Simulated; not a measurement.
Program: an electronic-structure code. Geometries: PBE0-D4/def2-TZVP. ΔE: electronic, gas phase. CBS: MP2 limit from def2 TZ/QZ plus the TZ coupled-cluster correction, frozen cores. This one scheme is used for every species, atoms too. Functionals use def2-TZVPP. B3LYP here is the variant with VWN-RPA as its local correlation; programs differ in this. Open shells (•) are unrestricted, without spin–orbit coupling. Spin–orbit coupling would lower the free atoms: a little for C, O. Each species was taken in one conformer, which may not be the lowest.

Consider the atomization: `CCOCOC(=O)CC` → 6 C• + 12 H• + 3 O•.

(1) What is ΔE at CCSD(T)/CBS? (Estimate.)

(2) What do these levels give: r2SCAN-D4, B3LYP-D4, ωB97M-V, MP2/def2-SVP, MP2/def2-TZVPP, MP2/CBS(def2)? (Best estimate.)

Largest T1 diagnostic among the species: 0.013.

Answers

(1) The calculation gave: +2065.9 kcal/mol.

(2) Computed: r2SCAN-D4 2075.5, B3LYP-D4 2066.3, ωB97M-V 2073.6, MP2/def2-SVP 2009.7, MP2/def2-TZVPP 2056.6, MP2/CBS(def2) 2105.6 kcal/mol.

From BLYP to BHLYP (50 % exact exchange), in def2-TZVPP and without D4, ΔE moves by −59.4 kcal/mol: exact exchange takes away binding that semilocal exchange gives to molecules. Leaving LDA and LC-ωPBE aside and taking each functional with its dispersion term where it has one, the values, not all of them listed here, spread over 126.9 kcal/mol, from BHLYP-D4 to PBE-D4. LDA lies +279.6 kcal/mol from PBE without D4, its usual overbinding.

For atomizations the MP2-based limit and the directly extrapolated one differ by several kJ/mol either way, and by 10 to 25 for some Ge, Se and Sn compounds, so smaller differences from it don't rank the levels.

Wall times of runs on species here (21 atoms): BHLYP-D4/def2-TZVPP single point, 8.5 s; LC-wPBE/def2-TZVPP single point, 11 s; B3LYP-D4/def2-TZVPP single point, 15 s; PBE0-D4/def2-TZVPP single point, 21 s; CCSD(T)/def2-TZVPP single point, 32 s; PBE0-D4/def2-TZVP relaxation, 67 s. They ran on one NVIDIA H100 GPU, with 4 threads of AMD EPYC 7R13. The hosts and some GPUs were shared, and the program was a development build.
